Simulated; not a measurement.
Results of a calculation; reference values are marked as such.
Species: Tl+. Configuration: [Kr] 4d10 4f14 5s2 5p5.5 5d10 6s2 6d0.5 (fractional occupations, a model configuration).

Code: a radial shooting solver on a logarithmic mesh with Libxc functionals. Model: non-relativistic Kohn-Sham, r2SCAN, spin-polarised, spherical densities, point nucleus; open shells are filled with parallel spins first (spin-orbit coupling, left out, can overturn this in heavy ions); meta-GGA in the generalised Kohn-Sham scheme; relativity is left out, which matters for an element this heavy.

Energy parts (Ry):
total: -37929.0558
kinetic: 37920.1636
electron-nucleus: -90216.5917
Hartree: 15079.3238
exchange-correlation: -711.9515

Orbitals (lengths in bohr, moments of r in powers of bohr; r(90%) holds 90 % of the orbital's charge):
| orbital | occ. | eigenvalue (Ry) | r(90%) |
|---|---|---|---|
| 1s up | 1 | -5666.368 | 0.0332 |
| 1s down | 1 | -5666.360 | 0.0332 |
| 2s up | 1 | -954.4824 | 0.120 |
| 2s down | 1 | -954.4803 | 0.120 |
| 2p up | 3 | -918.2560 | 0.107 |
| 2p down | 3 | -918.2503 | 0.107 |
| 3s up | 1 | -227.5568 | 0.288 |
| 3s down | 1 | -227.5549 | 0.288 |
| 3p up | 3 | -210.4024 | 0.280 |
| 3p down | 3 | -210.3984 | 0.280 |
| 3d up | 5 | -178.4465 | 0.254 |
| 3d down | 5 | -178.4417 | 0.254 |
| 4s up | 1 | -50.82183 | 0.618 |
| 4s down | 1 | -50.81510 | 0.618 |
| 4p up | 3 | -43.27215 | 0.630 |
| 4p down | 3 | -43.26442 | 0.630 |
| 4d up | 5 | -29.38931 | 0.657 |
| 4d down | 5 | -29.38049 | 0.656 |
| 4f up | 7 | -10.72661 | 0.724 |
| 4f down | 7 | -10.71577 | 0.723 |
| 5s up | 1 | -8.76637 | 1.39 |
| 5s down | 1 | -8.71266 | 1.39 |
| 5p up | 3 | -6.26886 | 1.51 |
| 5p down | 2.5 | -6.21932 | 1.51 |
| 5d up | 5 | -2.26109 | 1.99 |
| 5d down | 5 | -2.22532 | 2.00 |
| 6s down | 1 | -1.20215 | 3.74 |
| 6s up | 1 | -1.19972 | 3.77 |
| 6d up | 0.5 | -0.26728 | 8.82 |

The highest occupied level is 6d up at -3.636 eV. The spin density at the nucleus is 0.2538 e/bohr^3 (1s -0.2799, 2s 0.0443, 3s 0.1413, 4s 0.2603, 5s 0.2148, 6s -0.1269).

Cost: the calculation behind this took 0.28 s on one thread (processor not recorded).
